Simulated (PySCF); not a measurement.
H$_{6}$OSi$_{2}$, triplet, at the geometry of the source list (a higher spin typed on purpose: for a closed-shell molecule this is an excited state); PySCF with CASSCF(4,5)/STO-3G.

Starting point, a job that works:

Here is a job for PySCF.
```python
from pyscf import gto, scf, mcscf
import numpy

mol = gto.M(
    atom='''
Si    1.568600   -0.316600    0.072800
O    -0.007000   -0.096100   -0.227200
Si   -1.569000    0.311000   -0.088800
H     2.091000   -0.956100   -1.131700
H     2.164900    0.996200    0.310900
H     1.680100   -1.174900    1.251700
H    -2.125500   -0.431200    1.040000
H    -2.162600   -0.084600   -1.363200
H    -1.640500    1.752200    0.135700
''',
    basis='sto-3g',
    charge=0,
    spin=2,
    verbose=4,
)

mf = scf.ROHF(mol)
mf.kernel()
mc = mcscf.CASSCF(mf, 5, 4)
mc.fix_spin_(ss=2.0)
mc.kernel()
occ = numpy.linalg.eigvalsh(mc.fcisolver.make_rdm1(mc.ci, mc.ncas, mc.nelecas))[::-1]
ss = mc.fcisolver.spin_square(mc.ci, mc.ncas, mc.nelecas)[0]
print('natural occupations', occ.round(4), ' <S^2>', round(ss, 4))
```

It converges to -648.27564 Eh.

Edit:
```diff
 mf.kernel()
-mc = mcscf.CASSCF(mf, 5, 4)
+mc = mcscf.CASSCF(mf, 5, 5)
 mc.fix_spin_(ss=2.0)
```

### Question
What does the program do after this edit?

### Answer
The active electrons leave an odd number for the core. The run stops with an error: `AssertionError`.

Edit:
```diff
 mc.fix_spin_(ss=2.0)
+mc.max_cycle_macro = 1
 mc.kernel()
```

### Question
What happens when this is run?

### Answer
max_cycle_macro is too small. The run doesn't converge: `1-step CASSCF not converged,   1 macro ( 12 JK   3 micro) steps`.

Edit:
```diff
 mf.kernel()
-mc = mcscf.CASSCF(mf, 5, 4)
+mc = mcscf.CASSCF(mf, 4, 5)
 mc.fix_spin_(ss=2.0)
```

### Question
What happens when this is run?

### Answer
The numbers of orbitals and electrons are swapped; PySCF takes orbitals first. The run stops with an error: `AssertionError`.
